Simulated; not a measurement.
`[SiH3]O[SiH2][GeH3]` + `[GeH3][SeH]` → `[GeH3][Se][GeH3]` + `[SiH3]O[SiH3]` at 400 K and 1 bar (cleavage of the Ge–Si bond).

Calculated with an electronic-structure code (gas phase, PBE0-D4/def2-TZVP geometries, no zero-point term in ΔE). CBS: MP2 limit from def2 TZ/QZ plus the TZ coupled-cluster correction, frozen cores. For Ge, Se outer-core shells are correlated without core-valence functions, which leaves a few kJ/mol of doubt a bond. Scalar relativity is left out up to krypton. Each species was taken in one conformer, which may not be the lowest.

```tsv
species	CCSD(T)/CBS energy (Eh)	H − E (kJ/mol)	S (J/(mol·K))
`[SiH3]O[SiH2][GeH3]`	-2734.32644	224.6	456.0
`[GeH3][SeH]`	-4479.23116	104.1	322.4
`[GeH3][Se][GeH3]`	-6556.56757	159.0	406.1
`[SiH3]O[SiH3]`	-657.01000	172.0	360.5
```

H − E and S are ideal-gas, rigid-rotor, harmonic terms from PBE0-D4/def2-TZVP, for one conformer and one mirror image of each species. 1 Eh = 2625.50 kJ/mol, R = 8.31446 J/(mol·K).

Problem. By hand: ΔE, ΔH, ΔS and ΔG.

Solution. ΔE = (-6556.56757) + (-657.01000) − (-2734.32644) − (-4479.23116) = -0.01997 Eh = -52.4 kJ/mol. Δ(H − E) = 159.0 + 172.0 − 224.6 − 104.1 = 2.3, so ΔH = -50.1 kJ/mol. ΔS = 406.1 + 360.5 − 456.0 − 322.4 = -11.8 J/(mol·K). ΔG = -50.1 − 400 × (-11.8)/1000 = -45.4 kJ/mol.

Problem. By hand: the equilibrium constant, and the temperature at which ΔG would vanish if ΔH and ΔS stayed fixed.

Solution. log₁₀ K = −ΔG/(RT ln 10) = 5.9. ΔG = 0 at ΔH/ΔS = 4246 K, far beyond where these terms or the molecules hold.

The number of gas molecules stays the same, so ΔS is small and ΔH decides. A doubt of 5 kJ/mol in ΔE shifts log₁₀ K by 0.7 here. Other conformers and mirror images would add mixing entropy, several J/(mol·K) or more a flexible species. Modes under 60 cm⁻¹, often nearly free rotors, make the harmonic entropy too high. These are equilibria of isolated gas molecules and say nothing of rates. Largest T1 diagnostic: 0.012 (customary marks: 0.02 for closed shells, 0.045 for open ones).

Wall-clock times of runs on species here (6 to 12 atoms): PBE0-D4/def2-TZVP relaxation (4 runs), 6.5 to 34 s each; PBE0-D4/def2-TZVP vibrational analysis (4 runs), 40 s to 3.6 min each. They ran on 4 threads of various Arm Neoverse and Intel Xeon processors. The hosts were shared, so the times are rough. The program was a development build.
